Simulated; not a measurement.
Reactions of C₄H₁₁N (`CCCCN`).

Gas-phase electronic energies from the program, PBE0-D4/def2-TZVP geometries. CCSD(T)/CBS adds triple-zeta CCSD(T) − MP2 to the extrapolated MP2 energy (def2 sets, frozen cores). This one scheme is used for every species. DFT in def2-TZVPP. Elements past krypton have def2 core potentials. For As, Se, Sn outer-core shells are correlated without core-valence functions, which leaves a few kJ/mol of doubt a bond. Scalar relativity is left out up to krypton. Each species was taken in one conformer, which may not be the lowest.

| reaction | PBE0-D4 (kJ/mol) | HF/CBS(def2) (kJ/mol) | MP2/CBS(def2) (kJ/mol) | B2PLYP (kJ/mol) | CCSD(T)/CBS(def2) (kJ/mol) |
| --- | --- | --- | --- | --- | --- |
| `CCCCN` + `ClB(Cl)[SeH]` → `C[Se]B(Cl)Cl` + `CCCN` | -6 | -1 | -8 | -7 | -6 |
| `CCCCN` + `NCN` → `NCNCN` + `CCC` | 8 | 2 | 13 | 6 | 11 |
| `CCCCN` + `C[S][Sn][OH]` → `C[O][Sn][S]C` + `CCCN` | 63 | 56 | 70 | 61 | 65 |
| `CCCCN` + `[SiH3][AsH2]` → `CC[AsH][SiH3]` + `CCN` | -7 | -4 | -12 | -10 | -8 |
| `CCCCN` → `CCCNC` | 25 | 24 | 30 | 25 | 28 |
| `CCCCN` + `[SiH3]S` → `CCC[SiH2]S` + CH₃NH₂ | -35 | -29 | -36 | -33 | -34 |
| `CCCCN` + H₂O → `CCCCO` + NH₃ | 8 | -2 | 15 | 4 | 10 |
| `CCCCN` → `CNC(C)C` | 18 | 18 | 19 | 17 | 18 |
| `CCCCN` + `S[SiH2]Cl` → `CCS[SiH2]Cl` + `CCN` | 1 | 7 | 1 | 3 | 4 |
| `CCCCN` + `CCS` → `CCCSCC` + CH₃NH₂ | 5 | 12 | 3 | 7 | 6 |

Largest T1 diagnostic: 0.016, for `C[O][Sn][S]C`.

Wall-clock times of runs on species here (3 to 18 atoms): PBE0-D4/def2-TZVPP single point (24 runs), 0.2 to 7.5 s each on 2 to 4 threads, plus one NVIDIA H100 GPU for 2 of the runs; PBE0-D4/def2-TZVP vibrational analysis (18 runs), 0.8 s to 3.7 min each on 2 to 4 threads. They ran on various AMD EPYC, Arm Neoverse and Intel Xeon processors (where recorded). Some hosts and some GPUs were shared with other jobs. The program was a development build.
